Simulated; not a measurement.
All-electron atom: Th II in [Rn] 6d1 7s2.

Calculated with a radial shooting solver on a logarithmic mesh with Libxc functionals: scalar-relativistic Kohn-Sham, HCTH/407, spin-polarised, spherical densities, finite nucleus; open shells are filled with parallel spins first (spin-orbit coupling, left out, can overturn this in heavy ions); Fermi nuclear charge, rms radius 5.7848 fm.

Energy parts (eV):
total: -719663.46
kinetic: 837733.84
electron-nucleus: -1813073.86
Hartree: 268395.26
exchange-correlation: -12718.70

Orbitals (lengths in bohr, moments of r in powers of bohr; <r^-3> diverges for s and p1/2; r(max) is where P^2 peaks):
[
 {"orbital": "1s up", "occ.": "1", "eigenvalue (eV)": "-109890.5", "r(max)": "0.008457", "<r^-3>": "-", "<1/r>": "117.8"},
 {"orbital": "1s down", "occ.": "1", "eigenvalue (eV)": "-109890.5", "r(max)": "0.008457", "<r^-3>": "-", "<1/r>": "117.8"},
 {"orbital": "2s up", "occ.": "1", "eigenvalue (eV)": "-20401.96", "r(max)": "0.04998", "<r^-3>": "-", "<1/r>": "27.78"},
 {"orbital": "2s down", "occ.": "1", "eigenvalue (eV)": "-20401.94", "r(max)": "0.04998", "<r^-3>": "-", "<1/r>": "27.78"},
 {"orbital": "2p up", "occ.": "3", "eigenvalue (eV)": "-17095.20", "r(max)": "0.04243", "<r^-3>": "43280", "<1/r>": "23.49"},
 {"orbital": "2p down", "occ.": "3", "eigenvalue (eV)": "-17095.19", "r(max)": "0.04243", "<r^-3>": "43280", "<1/r>": "23.49"},
 {"orbital": "3s up", "occ.": "1", "eigenvalue (eV)": "-5123.481", "r(max)": "0.1412", "<r^-3>": "-", "<1/r>": "10.26"},
 {"orbital": "3s down", "occ.": "1", "eigenvalue (eV)": "-5123.472", "r(max)": "0.1412", "<r^-3>": "-", "<1/r>": "10.26"},
 {"orbital": "3p up", "occ.": "3", "eigenvalue (eV)": "-4199.348", "r(max)": "0.1434", "<r^-3>": "10410", "<1/r>": "9.047"},
 {"orbital": "3p down", "occ.": "3", "eigenvalue (eV)": "-4199.339", "r(max)": "0.1434", "<r^-3>": "10410", "<1/r>": "9.047"},
 {"orbital": "3d up", "occ.": "5", "eigenvalue (eV)": "-3367.356", "r(max)": "0.1170", "<r^-3>": "1182", "<1/r>": "8.419"},
 {"orbital": "3d down", "occ.": "5", "eigenvalue (eV)": "-3367.342", "r(max)": "0.1170", "<r^-3>": "1182", "<1/r>": "8.419"},
 {"orbital": "4s up", "occ.": "1", "eigenvalue (eV)": "-1295.558", "r(max)": "0.3149", "<r^-3>": "-", "<1/r>": "4.472"},
 {"orbital": "4s down", "occ.": "1", "eigenvalue (eV)": "-1295.543", "r(max)": "0.3149", "<r^-3>": "-", "<1/r>": "4.472"},
 {"orbital": "4p up", "occ.": "3", "eigenvalue (eV)": "-992.9352", "r(max)": "0.3354", "<r^-3>": "2708", "<1/r>": "3.957"},
 {"orbital": "4p down", "occ.": "3", "eigenvalue (eV)": "-992.9216", "r(max)": "0.3354", "<r^-3>": "2708", "<1/r>": "3.957"},
 {"orbital": "4d up", "occ.": "5", "eigenvalue (eV)": "-678.2167", "r(max)": "0.3387", "<r^-3>": "278.7", "<1/r>": "3.575"},
 {"orbital": "4d down", "occ.": "5", "eigenvalue (eV)": "-678.2002", "r(max)": "0.3387", "<r^-3>": "278.7", "<1/r>": "3.575"},
 {"orbital": "4f up", "occ.": "7", "eigenvalue (eV)": "-340.8583", "r(max)": "0.2956", "<r^-3>": "61.53", "<1/r>": "3.228"},
 {"orbital": "4f down", "occ.": "7", "eigenvalue (eV)": "-340.8396", "r(max)": "0.2956", "<r^-3>": "61.53", "<1/r>": "3.228"},
 {"orbital": "5s up", "occ.": "1", "eigenvalue (eV)": "-292.2462", "r(max)": "0.6593", "<r^-3>": "-", "<1/r>": "1.998"},
 {"orbital": "5s down", "occ.": "1", "eigenvalue (eV)": "-292.1894", "r(max)": "0.6593", "<r^-3>": "-", "<1/r>": "1.998"},
 {"orbital": "5p up", "occ.": "3", "eigenvalue (eV)": "-199.7403", "r(max)": "0.7316", "<r^-3>": "622.5", "<1/r>": "1.729"},
 {"orbital": "5p down", "occ.": "3", "eigenvalue (eV)": "-199.6914", "r(max)": "0.7316", "<r^-3>": "622.3", "<1/r>": "1.729"},
 {"orbital": "5d up", "occ.": "5", "eigenvalue (eV)": "-99.8007", "r(max)": "0.8317", "<r^-3>": "51.54", "<1/r>": "1.426"},
 {"orbital": "5d down", "occ.": "5", "eigenvalue (eV)": "-99.7661", "r(max)": "0.8318", "<r^-3>": "51.53", "<1/r>": "1.426"},
 {"orbital": "6s up", "occ.": "1", "eigenvalue (eV)": "-53.9023", "r(max)": "1.409", "<r^-3>": "-", "<1/r>": "0.8599"},
 {"orbital": "6s down", "occ.": "1", "eigenvalue (eV)": "-53.6905", "r(max)": "1.407", "<r^-3>": "-", "<1/r>": "0.8636"},
 {"orbital": "6p up", "occ.": "3", "eigenvalue (eV)": "-31.2102", "r(max)": "1.670", "<r^-3>": "105.1", "<1/r>": "0.6944"},
 {"orbital": "6p down", "occ.": "3", "eigenvalue (eV)": "-30.7419", "r(max)": "1.663", "<r^-3>": "107.5", "<1/r>": "0.7003"},
 {"orbital": "6d up", "occ.": "1", "eigenvalue (eV)": "-9.9891", "r(max)": "2.330", "<r^-3>": "4.904", "<1/r>": "0.4538"},
 {"orbital": "6d down", "occ.": "0", "eigenvalue (eV)": "-9.2302", "r(max)": "2.309", "<r^-3>": "4.902", "<1/r>": "0.4509"},
 {"orbital": "7s up", "occ.": "1", "eigenvalue (eV)": "-10.3511", "r(max)": "3.306", "<r^-3>": "-", "<1/r>": "0.3431"},
 {"orbital": "7s down", "occ.": "1", "eigenvalue (eV)": "-9.7616", "r(max)": "3.367", "<r^-3>": "-", "<1/r>": "0.3323"}
]

The highest occupied level is 7s down at -9.762 eV. The density falls to 0.001 e/bohr^3 at r = 5.08 bohr. For comparison, the ionisation energy in NIST's Atomic Spectra Database is 12.1 eV (measured). In exact Kohn-Sham theory the highest level is minus the ionisation energy, but local and semilocal functionals leave it too shallow, through self-interaction and a potential that decays too fast; potentials with the right tail come closer. Spin moment in Bohr magnetons: 1. The electron density at the nucleus is 5.724e+06 e/bohr^3 (large components only). The spin density at the nucleus is 3.90 e/bohr^3 (1s 0.05, 2s -0.33, 3s -0.04, 4s 0.26, 5s 0.03, 6s -11.77, 7s 15.69). Summed over all electrons, <r^2> = 88.91 bohr^2, which gives a Langevin (diamagnetic) susceptibility term of -70.4 x 10^-6 cm^3/mol.

Time and hardware: the calculation behind this needed 0.28 s of wall time on one thread (processor not recorded).
